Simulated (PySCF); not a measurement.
All of these have the formula C5H9NOSi. Computed, not measured: TDDFT wB97X-D/def2-SVPD, vertical, gas phase, core orbitals frozen in the response (PySCF 2.14.0, density-fitted response routines). Geometries: GFN2-xTB; one conformer of each isolated species. Triplets are in the Tamm–Dancoff approximation.

A. `n1(C)c(ccc1)O[SiH3]`
B. `C#C[Si@@]1(O)CCCN1`
C. `[H]/N=C/CCO[SiH2]C#C`
D. `COc1ccn([SiH3])c1`

Lowest singlet levels (six at most, fewer where fewer were computed) with oscillator strengths:

1. 5.71 eV (f 0.003); 5.93 eV (f 0.063); 6.21 eV (f 0.020); 6.44 eV (f 0.008); 6.54 eV (f 0.063); 6.79 eV (f 0.016); T1 4.33 eV
2. 5.39 eV (f 0.000); 6.13 eV (f 0.130); 6.20 eV (f 0.107); 6.46 eV (f 0.004); 6.65 eV (f 0.036); 6.69 eV (f 0.011); T1 4.42 eV
3. 6.20 eV (f 0.002); 6.37 eV (f 0.026); 6.42 eV (f 0.003); 6.64 eV (f 0.013); 7.03 eV (f 0.033); 7.21 eV (f 0.040); T1 5.19 eV
4. 5.26 eV (f 0.002); 6.01 eV (f 0.001); 6.40 eV (f 0.002); 6.55 eV (f 0.001); 7.03 eV (f 0.003); 7.44 eV (f 0.010); T1 4.51 eV

Question: Which spectrum belongs to which structure?

Answer: 1 = D, 2 = A, 3 = B, 4 = C.
- A: S1 at 5.39 eV, HOMO→LUMO (88%); Löwdin shares by element: HOMO carbon 74% or more (atoms not listed hold the other 26%); LUMO silicon 36%, hydrogen 32% or more (atoms not listed hold the other 32%); HOMO -7.39 and LUMO 1.82 eV.
- B: S1 at 6.20 eV, HOMO-1→LUMO+1 (19%), HOMO-2→LUMO+1 (17%), HOMO-2→LUMO+2 (16%); Löwdin shares by element: HOMO nitrogen 55%, carbon 12% or more, hydrogen 6% or more, silicon 5% (atoms not listed hold the other 22%); LUMO silicon 25%, oxygen 22%, carbon 11% or more, hydrogen 11% or more (atoms not listed hold the other 31%); HOMO -8.81 and LUMO 1.83 eV.
- C: S1 at 5.26 eV, HOMO→LUMO+1 (59%), HOMO→LUMO+2 (23%); Löwdin shares by element: HOMO nitrogen 55%, carbon 22% or more, hydrogen 7% or more (atoms not listed hold the other 15%); LUMO carbon 45% or more, silicon 24%, hydrogen 6% or more (atoms not listed hold the other 25%); HOMO -9.24 and LUMO 1.18 eV.
- D: S1 at 5.71 eV, HOMO→LUMO (91%); Löwdin shares by element: HOMO carbon 58% or more, oxygen 18% (atoms not listed hold the other 24%); LUMO silicon 42%, hydrogen 31% or more (atoms not listed hold the other 27%); HOMO -7.70 and LUMO 1.86 eV.
A and C have S1 within 0.14 eV of each other; their strongest listed levels stand at 6.13 eV (f 0.130) and 7.44 eV (f 0.010).

Cost: 4 timed runs behind this (TDDFT wB97X-D/def2-SVPD; inputs of 17 atoms) took 57 s to 2.5 min of wall time each, on one thread of various Arm Neoverse and Intel Xeon processors (where recorded). Some hosts were shared with other jobs.
